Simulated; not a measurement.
The gradient vanishes at this geometry of TaF4 (point group D2d).

```xyz
5

Ta    -0.0001     0.0000     0.0000
F      1.2141     0.7789    -1.2035
F     -0.0363    -1.1851     1.4571
F     -0.8180    -1.1540    -1.2363
F     -0.3599     1.5602     0.9826
```
Charge 0, spin multiplicity 2.

Question: A frequency calculation with PBE/def2-TZVP with def2 ECPs, unrestricted as run follows. What does it show?

Answer: Minimum. Modes (cm⁻¹): 152, 156, 158, 158, 230, 644, 656, 656, 679. At this point <S²> = 0.75. Spin–orbit coupling is left out, which matters for heavy atoms. The multiplicity was held at 2; other spin states were not compared, and one may lie lower.
